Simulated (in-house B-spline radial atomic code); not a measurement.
Values are calculated unless marked as measured or tabulated.
**C6 from the polarisability at imaginary frequency: the flerovium ion Fl²⁺**

PBE0 linear response of the closed shell [Rn] 5f14 6d10 7s2, from a B-spline radial code for spherical atoms; scalar-relativistic (spin-free one-electron X2C), finite nucleus, no spin-orbit coupling; shells from n = 5 respond.

The dispersion coefficient of two like species is C6 = (3/π) ∫ α(iu)² du from 0 to ∞.

| u (hartree) | α(iu) (bohr³) |
| --- | --- |
| 0 | 12.56 |
| 0.156 | 12.08 |
| 0.364 | 10.45 |
| 0.624 | 8.256 |
| 1.04 | 5.753 |
| 1.56 | 3.928 |
| 2.34 | 2.48 |
| 3.64 | 1.403 |
| 5.2 | 0.8559 |
| 7.79 | 0.4748 |
| 13 | 0.2122 |
| 26 | 0.06426 |

Question: Fit one oscillator, α(iu) = α(0)/(1 + u²/ω²), through u = 1.56 and estimate C6.

Answer: From α(0)/α(iu) − 1 = 12.56/3.928 − 1 = 2.1976, ω = u/√2.1976 = 1.0523 hartree (28.6 eV). London's formula gives C6 = (3/4) α(0)² ω = 0.75 × 12.56² × 1.0523 = 124.5 hartree·bohr⁶, and the oscillator holds f = α(0) ω² = 13.91 electrons, of a sum of oscillator strengths of 57.8.

Question: How does that compare with the full integral?

Answer: The program's quadrature over all excitations gives C6 = 115.9, so the single oscillator is off by +7.4 %. At the last point the fit gives α = 0.0205 against 0.0643: higher excitations, and deeper shells where there are any, keep the true curve higher at large u.

Run time: the run behind this took 2.8 s (wall time) on one thread of AMD EPYC 9R45 (Zen 5). The host was shared with other jobs.
